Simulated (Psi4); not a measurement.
## Nuclear repulsion and electron count by hand

System: silicon monoxide (OSi), singlet, at a GFN2-xTB geometry. Level: B3LYP/def2-TZVPD (Psi4 1.11). Sums are taken with unrounded values, so a last digit can differ.

Coordinates (Å):

```
atom        x        y         z
----  -------  -------  --------
Si1   0.00000  0.00000  -0.54858
O2    0.00000  0.00000   0.96002
```

Task: Work out the nuclear repulsion energy and the numbers of alpha and beta electrons.

Result: In atomic units each pair adds Z_i Z_j / r_ij, with r in bohr (1 bohr = 0.529177 Å).
| pair | r (Å) | r (bohr) | Z_i Z_j | term (Eh) |
|---|---|---|---|---|
| Si1-O2 | 1.5086 | 2.8508 | 112 | 39.2866 |
The sum is 39.2866 Eh; Psi4 gives 39.2866 Eh. The atomic numbers add up to 22, so at charge +0 there are 22 electrons; multiplicity 1 means 0 unpaired, so 11 alpha and 11 beta.
